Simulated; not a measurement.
The numbers below are computed, except where a source is named.
Species: the lithium ion Li+. Configuration: 1s1 2s1 (not the ground configuration). Code: a radial shooting solver on a logarithmic mesh with Libxc functionals. Model: scalar-relativistic Kohn-Sham, Wu-Cohen GGA, spin-polarised, spherical densities, finite nucleus; open shells are filled with parallel spins first; Fermi nuclear charge, rms radius 2.444 fm.

Normalised radial functions P(r) = r R(r), r in bohr:

r         1s up    2s up
0.03706  0.3438   0.0919
0.0408   0.3742   0.1000
0.04491  0.4068   0.1087
0.04943  0.4416   0.1179
0.05485  0.4820   0.1286
0.06038  0.5218   0.1392
0.06646  0.5638   0.1503
0.07375  0.6120   0.1629
0.08118  0.6586   0.1751
0.08936  0.7072   0.1877
0.09915  0.7617   0.2018
0.1091   0.8134   0.2150
0.1201   0.8660   0.2282
0.1333   0.9233   0.2424
0.1467   0.9757   0.2550
0.1615   1.0270   0.2669
0.1792   1.0801   0.2786
0.1973   1.1257   0.2877
0.2172   1.1669   0.2949
0.241    1.2051   0.2998
0.2652   1.2329   0.3011
0.292    1.2522   0.2986
0.324    1.2621   0.2908
0.3566   1.2598   0.2783
0.3925   1.2453   0.2600
0.4321   1.2181   0.2352
0.4794   1.1738   0.2006
0.5278   1.1194   0.1611
0.5809   1.0525   0.1142
0.6446   0.9675   0.0552
0.7096   0.8794  -0.0065
0.781    0.7846  -0.0741
0.8667   0.6776  -0.1529
0.954    0.5783  -0.2290
1.05     0.4817  -0.3065
1.165    0.3837  -0.3895
1.283    0.3022  -0.4631
1.412    0.2311  -0.5309
1.567    0.1665  -0.5938
1.724    0.1183  -0.6384
1.898    0.0807  -0.6668
2.106    0.0506  -0.6766
2.318    0.0312  -0.6649
2.552    0.0182  -0.6333
2.832    0.0095  -0.5790
3.117    0.0048  -0.5138
3.431    0.0023  -0.4392
3.777    0.0010  -0.3616
4.191    0.0004  -0.2808
4.613    0.0001  -0.2133
5.078    0.0000  -0.1549
5.634    0.0000  -0.1033
6.202    0.0000  -0.0670
6.827    0.0000  -0.0408
7.575    0.0000  -0.0221
8.338    0.0000  -0.0116

1s up: eigenvalue -90.142 eV, 0 radial nodes, <r> = 0.510 bohr, 90 % of the charge inside 0.909 bohr. 2s up: eigenvalue -13.168 eV, 1 radial node at r = 0.703 bohr, <r> = 2.47 bohr, 90 % of the charge inside 3.78 bohr.

The calculation behind this needed 0.07 s of wall time on one thread (processor not recorded).
